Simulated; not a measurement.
Isolated molecules relaxed with PBE0-D4/def2-TZVP; ΔE leaves out vibrations. CCSD(T)/CBS adds triple-zeta CCSD(T) − MP2 to the extrapolated MP2 energy (def2 sets, frozen cores). DFT in def2-TZVPP. Each species was taken in one conformer, which may not be the lowest.

`CB[CH2][AlH2]` + `N[SiH2]F` → `F[SiH2][NH][AlH2]` + `CBC`  (ligand exchange at the Al–C bond)

`CB[CH2][AlH2]`:

Cartesian coordinates in Å:
```
C -1.636 0.247 0.682
B -0.351 -0.641 0.565
C 1.057 -0.072 0.449
Al 1.353 0.178 -1.485
H -1.460 1.325 0.641
H -2.379 -0.018 -0.080
H -2.128 0.022 1.638
H -0.497 -1.836 0.500
H 1.182 0.944 0.842
H 1.871 -0.739 0.749
H 0.784 1.474 -2.200
H 2.203 -0.884 -2.300
```

`N[SiH2]F`:

Z-matrix (Å, degrees):
```
Si
F 1 1.605
N 1 1.696 2 114.6
H 1 1.479 2 105.8 3 -119.3
H 1 1.479 2 105.8 3 119.3
H 3 1.006 1 122.0 2 77.5
H 3 1.006 1 122.0 2 -77.5
```

`F[SiH2][NH][AlH2]`:

Z-matrix (Å, degrees):
```
Si
N 1 1.707
F 1 1.603 2 112.0
H 1 1.480 2 108.3 3 117.8
H 1 1.482 2 111.3 3 -117.8
Al 2 1.790 1 128.8 3 -100.2
H 2 1.013 1 114.9 3 77.7
H 6 1.581 2 117.4 1 179.2
H 6 1.579 2 117.5 1 -1.4
```

`CBC`:

```xyz
10

C    -0.396    1.321   -0.089
B     0.082   -0.086   -0.558
C     0.346   -1.272    0.416
H    -1.473    1.357   -0.316
H     0.042    2.145   -0.658
H    -0.292    1.512    0.981
H     0.257   -0.265   -1.736
H     0.065   -2.247    0.010
H    -0.074   -1.150    1.417
H     1.441   -1.316    0.534
```

Q: Is it downhill or uphill in electronic energy at CCSD(T)/CBS, and by how much? (Estimate.)

A: The calculation gave: Downhill: ΔE = -0.78 eV.

Q: What do these levels give: B2PLYP, LC-ωPBE, RPA@PBE/def2-TZVPP, CCSD/def2-SVP, CCSD(T)/def2-SVP, HF/CBS(def2)? (Best estimate.)

A: The calculation gave: B2PLYP -0.81, LC-ωPBE -0.74, RPA@PBE/def2-TZVPP -0.79, CCSD/def2-SVP -0.88, CCSD(T)/def2-SVP -0.86, HF/CBS(def2) -0.93 eV.

Largest T1 diagnostic among the species: 0.012.

Leaving LDA and LC-ωPBE aside and taking each functional with its dispersion term where it has one, the values, not all of them listed here, spread over 0.16 eV, from BHLYP-D4 to PBE-D4. In def2-TZVPP, CCSD(T) changes the Hartree–Fock value by +0.13 eV (the triples alone add +0.02 eV) and MP2 changes it by +0.14 eV. From BLYP to BHLYP (50 % exact exchange), in def2-TZVPP and without D4, ΔE moves by −0.06 eV.

Wall-clock times of runs on species here (7 to 12 atoms): CCSD(T)/def2-SVP single point (4 runs), 1 to 3.9 s each; PBE-D4/def2-TZVPP single point (4 runs), 1.7 to 3 s each; PBE0-D4/def2-TZVPP single point (4 runs), 1.8 to 3.4 s each; BHLYP-D4/def2-TZVPP single point (4 runs), 1.8 to 3.6 s each; CCSD(T)/def2-TZVPP single point (4 runs), 21 s to 5.4 min each; PBE0-D4/def2-TZVP vibrational analysis (4 runs), 43 s to 2.7 min each. They ran on 2 threads of AMD EPYC 7B13 or Arm Neoverse V2 (where recorded). Some hosts were shared, and the program was a development build.
